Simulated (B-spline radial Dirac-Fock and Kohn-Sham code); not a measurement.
**Ds⁸⁸⁺: eigenvalues, ΔSCF and the reference**

System: darmstadtium as Ds⁸⁸⁺, configuration [Ar] 3d4 (predicted ground configuration).

The density-functional columns are spherical, spin-unpolarised Dirac-Kohn-Sham results without Breit or QED terms: −ε is minus the orbital energy of the initial state and ΔSCF the difference of two total energies. The reference in the last column comes from ΔSCF Dirac-Fock with Breit, self-energy and vacuum polarisation, finite nucleus, configuration average. All numbers are from a B-spline atomic structure program, in eV; a selection of levels is shown. For the 1s level of heavy atoms much of the gap between ΔSCF and the reference is the Breit and QED part, -1411.7 eV here; for other levels the error of the functional can be larger.

```
     level    LDA −ε  LDA ΔSCF  Dirac-Fock
    K (1s)  190156.2  191306.0    189847.8
   L1 (2s)   44532.7   44806.7     44733.2
L2 (2p1/2)   43655.5   44010.9     43728.3
L3 (2p3/2)   33777.9   34029.3     33960.2
   M1 (3s)   16912.7   17022.3     17034.2
M2 (3p1/2)   16540.4   16659.7     16604.6
M3 (3p3/2)   13936.9   14035.6     14024.9
 M4,5 (3d)   13132.9   13245.9     13230.4
```

Values without a named source are computed, but for edge energies of neutral atoms, which are taken from tables.
